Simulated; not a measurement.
Question: The dubnium ion Db13+ is in [Hg] 5f11 6p1. Method: scalar-relativistic Kohn-Sham, PBEsol, spin-polarised, spherical densities, finite nucleus; Fermi nuclear charge, rms radius of each element as measured or else 0.836 A^(1/3) + 0.57 fm; computed with a radial shooting solver on a logarithmic mesh with Libxc functionals. Open shells are filled with parallel spins first. One electron is removed from 6s, 5f, 5d, 6p in turn, with full relaxation. Which removal costs least, and what does each cost?

Answer: 6p 242.95 eV; 5f 253.07 eV; 6s 300.61 eV; 5d 418.87 eV. The 6p electron leaves first.

Time and hardware: 5 timed runs behind this took 0.33 to 0.34 s of wall time each (median 0.34 s), on one thread (processor not recorded).
